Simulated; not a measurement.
Reactions of `CO[AsH2]`.

Program: an electronic-structure code. Geometries: PBE0-D4/def2-TZVP. ΔE: electronic, gas phase. CCSD(T)/CBS is the MP2 limit (def2-TZVPP, def2-QZVPP) plus CCSD(T) − MP2 in def2-TZVPP, frozen cores. This one scheme is used for every species, atoms too. Functionals use def2-TZVPP. Open shells (•) are unrestricted, without spin–orbit coupling. For As, Ge outer-core shells are correlated without core-valence functions, so the limit isn't a true one: a few kJ/mol of doubt a bond, and 10 to 20 or more in all where bonds break to atoms. Scalar relativity is left out up to krypton. One conformer a species, not always the lowest.

```
                                              reaction  PBE0-D4 (eV)  MP2/CBS(def2) (eV)  CCSD(T)/CBS(def2) (eV)
                          `CO[AsH2]` → `CO[AsH]`• + H•          3.17                3.26                    3.34
         `CO[AsH2]` + `NC(F)S` → `CSC(N)F` + `O[AsH2]`         -0.56               -0.65                   -0.58
                  `CO[AsH2]` + H₂O → `O[AsH2]` + CH₃OH          0.12                0.18                    0.16
            `CO[AsH2]` → `[CH2]` (triplet) + `O[AsH2]`          4.03                4.14                    4.04
                         `CO[AsH2]` → `[AsH3]` + `C=O`          0.93                0.93                    0.84
      `CO[AsH2]` + `N[SiH3]` → `[SiH3]N[AsH2]` + CH₃OH          0.06                0.04                    0.06
            `CO[AsH2]` + SiH₄ → `[SiH3][AsH2]` + CH₃OH         -0.63               -0.58                   -0.56
                      `CO[AsH2]` → `[AsH2]`• + `C[O]`•          2.94                3.60                    3.22
                  `CO[AsH2]` + BH₃ → `B[AsH2]` + CH₃OH         -0.64               -0.57                   -0.57
`CO[AsH2]` + `S[S][GeH3]` → `[GeH3][S]S[AsH2]` + CH₃OH         -0.56               -0.56                   -0.50
```

Largest T1 diagnostic: 0.019, for `C[O]`•.

Wall times of runs on species here (3 to 11 atoms): PBE0-D4/def2-TZVPP single point (20 runs), 0.2 to 11 s each on 2 to 4 threads; PBE0-D4/def2-TZVP relaxation (20 runs), 0.8 s to 2.2 min each on 2 to 4 threads; CCSD(T)/def2-QZVPP single point (10 runs), 1.4 s to 2.5 min each on 2 to 4 threads, plus one NVIDIA H100 GPU for 2 of the runs; PBE0-D4/def2-TZVP vibrational analysis (19 runs), 0.8 s to 3.5 min each on 2 to 4 threads. They ran on various AMD EPYC, Arm Neoverse and Intel Xeon processors (where recorded). Some hosts and some GPUs were shared, and the program was a development build.
